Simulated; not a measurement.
Program: an electronic-structure code. Geometries: PBE0-D4/def2-TZVP. ΔE: electronic, gas phase. CBS: MP2 limit from def2 TZ/QZ plus the TZ coupled-cluster correction, frozen cores. This one scheme is used for every species. Functionals use def2-TZVPP. One conformer a species, not always the lowest.

Reaction (ligand exchange at a B–C bond): `BS/C=C/BC` + `N[SiH](O)F` → `CBO[SiH](N)F` + `BSC=C`

`BS/C=C/BC`:

Z-matrix (Å, degrees):
```
C
B 1 1.560
H 1 1.097 2 109.1
H 1 1.092 2 117.0 3 -123.1
H 1 1.097 2 109.2 3 113.6
C 2 1.543 1 124.9 3 123.0
H 2 1.202 1 117.6 3 -57.0
C 6 1.340 2 122.1 1 0.1
H 6 1.089 2 120.4 1 -179.9
S 8 1.749 6 123.3 2 180.0
H 8 1.086 6 122.1 2 -0.0
B 10 1.763 8 104.3 6 -180.0
H 12 1.191 10 116.3 8 -180.0
H 12 1.192 10 120.4 8 -0.0
```

`N[SiH](O)F`:

Z-matrix (Å, degrees):
```
Si
O 1 1.629
F 1 1.596 2 112.6
N 1 1.699 2 110.7 3 116.3
H 1 1.474 2 104.5 3 -115.6
H 2 0.959 1 117.0 3 -71.5
H 4 1.007 1 120.5 2 -153.1
H 4 1.006 1 121.6 2 56.5
```

`CBO[SiH](N)F`:

```xyz
13

C    -1.812    1.766    0.079
B    -0.699    0.898   -0.580
O    -0.134   -0.135    0.097
Si    0.993   -1.247   -0.321
N     1.940   -1.506    1.053
F     0.181   -2.533   -0.805
H    -2.721    1.732   -0.533
H    -2.063    1.461    1.097
H    -1.511    2.820    0.088
H    -0.313    1.124   -1.702
H     1.825   -0.842   -1.469
H     2.775   -2.065    1.022
H     1.538   -1.473    1.975
```

`BSC=C`:

Cartesian coordinates in Å:
```
B 1.542 0.475 1.357
S 0.464 -0.779 0.767
C -0.485 -0.001 -0.489
C -1.423 -0.644 -1.169
H 1.509 1.574 0.895
H 2.287 0.154 2.230
H -0.248 1.042 -0.669
H -1.655 -1.687 -0.984
H -1.991 -0.134 -1.938
```

```
             level  ΔE (eV)
         r2SCAN-D4    -1.09
            B2PLYP    -1.14
SCS-MP2/def2-TZVPP    -1.12
    CCSD/CBS(def2)    -1.13
```

**Question.** What does CCSD(T)/CBS give? (Best estimate.)

**Answer.** The calculation gave: -1.11 eV. The listed levels differ from it by 0.02, -0.03, -0.01, -0.02 eV.

Largest T1 diagnostic among the species: 0.014.

In def2-TZVPP, CCSD(T) changes the Hartree–Fock value by +0.14 eV (the triples alone add +0.03 eV) and MP2 changes it by +0.18 eV.

CCSD(T)/CBS has its own doubt, a few kJ/mol and more with outer-core shells, so smaller differences from it don't rank the levels.

Wall-clock times of runs on species here (8 to 14 atoms): PBE0-D4/def2-TZVPP single point (4 runs), 2.2 to 3.6 s each on 2 to 4 threads, plus one NVIDIA H100 GPU for one of the runs; r2SCAN-D4/def2-TZVPP single point (4 runs), 2.5 to 7 s each on 2 to 4 threads, plus one NVIDIA H100 GPU for one of the runs; PBE0-D4/def2-TZVP relaxation (4 runs), 20 to 39 s each on 2 to 4 threads, plus one NVIDIA H100 GPU for one of the runs; PBE0-D4/def2-TZVP vibrational analysis (2 runs), 80 s to 1.8 min each on 2 threads. They ran on AMD EPYC 7B13 or AMD EPYC 7R13. The hosts and some GPUs were shared with other jobs. The program was a development build.
